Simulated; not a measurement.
Reaction (formal exchange of groups at a B–H bond): `FCBCl` + `N=C(S)CO` → `OB(Cl)CF` + `CC(=N)S`

Calculated with an electronic-structure code (gas phase, PBE0-D4/def2-TZVP geometries, no zero-point term in ΔE). CCSD(T)/CBS adds triple-zeta CCSD(T) − MP2 to the extrapolated MP2 energy (def2 sets, frozen cores). Functionals use def2-TZVPP. One conformer a species, not always the lowest.

| level | ΔE (kJ/mol) |
| --- | --- |
| PBE-D4 | -207.0 |
| PBE0 | -211.2 |

Problem. What does CCSD(T)/CBS give? (An estimate is asked.)

Solution. Computed: -215.0 kJ/mol. The listed levels differ from it by 8.0, 3.8 kJ/mol.

Largest T1 diagnostic among the species: 0.013.

From PBE to PBE0 (25 % exact exchange), in def2-TZVPP and without D4, ΔE moves by −3.9 kJ/mol.

CCSD(T)/CBS has its own doubt, a few kJ/mol and more with outer-core shells, so smaller differences from it don't rank the levels.

Wall times of runs on species here: PBE0-D4/def2-TZVP vibrational analysis (3 runs), 47 s to 2 min each. They ran on 2 threads of various AMD EPYC and Arm Neoverse processors. Shared hosts; development build.
